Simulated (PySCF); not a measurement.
# Finite-field polarisability of Tc²⁺ (technetium, charge +2)

[Kr] 4d5, high-spin 6S determinant. Calculation: PySCF 2.14, in aug-cc-pVDZ-PP with ECP28MDF (5s5p4d2f, 54 functions); a scalar-relativistic core potential. Frozen: 4s2 4p6. Energy changes in a uniform field (μhartree):

| axis | F (au) | HF | MP2 | CCSD | CCSD(T) |
| --- | --- | --- | --- | --- | --- |
| x | 0.005 | -101.106 | -103.210 | -103.765 | -103.921 |
| x | 0.01 | -404.566 | -412.992 | -415.216 | -415.842 |

(1) Derive α along x at CCSD(T) from the two fields.

(2) And the mean polarisability at each level?

A double-zeta set is small for polarisabilities.

Answers

(1) With ΔE = −αF²/2 − γF⁴/24, α = −(16 ΔE(F) − ΔE(2F))/(6F²) = 8.313 bohr³.

(2) HF 8.088, MP2 8.256, CCSD 8.300, CCSD(T) 8.313 bohr³.
